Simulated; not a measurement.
Reactions of CH$_{5}$BSeSi (`[SeH][SiH]1BC1`).

Calculated with an electronic-structure code (gas phase, PBE0-D4/def2-TZVP geometries, no zero-point term in ΔE). CCSD(T)/CBS adds triple-zeta CCSD(T) − MP2 to the extrapolated MP2 energy (def2 sets, frozen cores). This one scheme is used for every species. DFT in def2-TZVPP. def2 core potentials past Kr. For Br, Ga, I, In, Se outer-core shells are correlated without core-valence functions, which leaves a few kJ/mol of doubt a bond. Scalar relativity is left out up to krypton. Each species was taken in one conformer, which may not be the lowest.

```json
{"reaction": "`[SeH][SiH]1BC1` + HBr → `Br[SiH]1BC1` + H₂Se", "HF/CBS(def2) (eV)": "-0.38", "PBE-D4 (eV)": "-0.24", "CCSD/CBS(def2) (eV)": "-0.30", "CCSD(T)/CBS(def2) (eV)": "-0.28"}
{"reaction": "`[SeH][SiH]1BC1` + `N=C=C[SiH3]` → `N=C=C([SiH3])[SeH]` + `B1C[SiH2]1`", "HF/CBS(def2) (eV)": "1.16", "PBE-D4 (eV)": "1.20", "CCSD/CBS(def2) (eV)": "1.19", "CCSD(T)/CBS(def2) (eV)": "1.19"}
{"reaction": "`[SeH][SiH]1BC1` + `OC(O)Cl` → `Cl[SiH]1BC1` + `OC(O)[SeH]`", "HF/CBS(def2) (eV)": "-0.21", "PBE-D4 (eV)": "-0.19", "CCSD/CBS(def2) (eV)": "-0.21", "CCSD(T)/CBS(def2) (eV)": "-0.20"}
{"reaction": "`[SeH][SiH]1BC1` + `OPO` → `OP(O)[SeH]` + `B1C[SiH2]1`", "HF/CBS(def2) (eV)": "0.50", "PBE-D4 (eV)": "0.38", "CCSD/CBS(def2) (eV)": "0.49", "CCSD(T)/CBS(def2) (eV)": "0.48"}
{"reaction": "`[SeH][SiH]1BC1` + `C=C(O)CO` → `C=C([SeH])CO` + `O[SiH]1BC1`", "HF/CBS(def2) (eV)": "-0.20", "PBE-D4 (eV)": "0.04", "CCSD/CBS(def2) (eV)": "-0.21", "CCSD(T)/CBS(def2) (eV)": "-0.19"}
{"reaction": "`[SeH][SiH]1BC1` + HCl → `Cl[SiH]1BC1` + H₂Se", "HF/CBS(def2) (eV)": "-0.41", "PBE-D4 (eV)": "-0.24", "CCSD/CBS(def2) (eV)": "-0.29", "CCSD(T)/CBS(def2) (eV)": "-0.26"}
{"reaction": "`[SeH][SiH]1BC1` + `[OH][InH][F]` → `O[SiH]1BC1` + `[F][InH][SeH]`", "HF/CBS(def2) (eV)": "-1.24", "PBE-D4 (eV)": "-0.88", "CCSD/CBS(def2) (eV)": "-1.02", "CCSD(T)/CBS(def2) (eV)": "-0.97"}
{"reaction": "`[SeH][SiH]1BC1` + `CCBO` → `CCB[SeH]` + `O[SiH]1BC1`", "HF/CBS(def2) (eV)": "0.43", "PBE-D4 (eV)": "0.51", "CCSD/CBS(def2) (eV)": "0.41", "CCSD(T)/CBS(def2) (eV)": "0.42"}
{"reaction": "`[SeH][SiH]1BC1` + `C=NCO` → `C=NC[SeH]` + `O[SiH]1BC1`", "HF/CBS(def2) (eV)": "-0.35", "PBE-D4 (eV)": "-0.24", "CCSD/CBS(def2) (eV)": "-0.37", "CCSD(T)/CBS(def2) (eV)": "-0.36"}
{"reaction": "`[SeH][SiH]1BC1` + `[GaH2][I]` → `[GaH2][SeH]` + `I[SiH]1BC1`", "HF/CBS(def2) (eV)": "0.09", "PBE-D4 (eV)": "0.01", "CCSD/CBS(def2) (eV)": "0.01", "CCSD(T)/CBS(def2) (eV)": "0.01"}
```

Largest T1 diagnostic: 0.017, for `[OH][InH][F]`.

Wall times of runs on species here (2 to 11 atoms): PBE-D4/def2-TZVPP single point (25 runs), 0.25 to 6.5 s each on 2 to 4 threads; PBE0-D4/def2-TZVPP single point (25 runs), 0.2 to 7.5 s each on 2 to 4 threads; PBE0-D4/def2-TZVP relaxation (25 runs), 0.65 to 93 s each on 2 to 4 threads; CCSD(T)/def2-TZVPP single point (25 runs), 0.25 s to 5.3 min each on 2 to 4 threads, plus one NVIDIA H100 GPU for 2 of the runs; PBE0-D4/def2-TZVP vibrational analysis (22 runs), 1.5 s to 4.9 min each on 2 to 4 threads. They ran on various AMD EPYC, Arm Neoverse and Intel Xeon processors (where recorded). Some hosts and some GPUs were shared, so the times are rough. The program was a development build.
